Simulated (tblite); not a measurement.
Task: What does the GFN2-xTB structure of InChI=1S/C5H4FO2P/c1-3(7)4-5(6)8-2-9-4/h2H,1H3 look like in three dimensions?

Result: 
```
atom  x, y, z in Å
C1    -2.131   -0.061    0.257
C2    -1.020    0.925    0.036
O3    -1.186    2.119   -0.053
C4     0.341    0.382   -0.076
P5     1.729    1.481   -0.338
C6     2.716    0.087   -0.331
O7     2.088   -1.095   -0.151
C8     0.790   -0.903   -0.014
F9     0.083   -2.012    0.169
H10   -3.079    0.464    0.323
H11   -2.162   -0.775   -0.565
H12   -1.955   -0.619    1.174
H13    3.781    0.007   -0.449
```

Any rigid rotation of these coordinates is as good. Atoms count from 1 in this order. The 2 C–P bonds span 1.708 Å (P5–C6, aromatic) to 1.789 Å (C4–P5, aromatic), a spread of 0.081 Å. The 9 heavy atoms lie in one plane (0.001 Å rms). The 3 C–O bonds span 1.209 Å (C2=O3, drawn double) to 1.351 Å (C6–O7, aromatic), a spread of 0.142 Å. P5 (phosphorus bonded to 2 C) is bent (angle 86.9°).

Bonds between heavy atoms (Å): C1–C2 1.502, C2=O3 1.209, C2–C4 1.469, C4–P5 1.789, P5–C6 1.708, C6–O7 1.351, O7–C8 1.319, C8–F9 1.328, C4–C8 1.363.

Structure optimised with GFN2-xTB, isolated species.

Point group: Cs (every atom within 0.08 Å of its image). Its GFN2-xTB frequencies are all real (lowest 45 cm⁻¹). The numbers are those of one conformer (C1–C2–C4–P5 180°). 3 starts were optimised and ended at 0.00, 0.01 and 0.55 kcal/mol (GFN2-xTB); the lowest of these is shown.

The numbers are calculated, not measured.
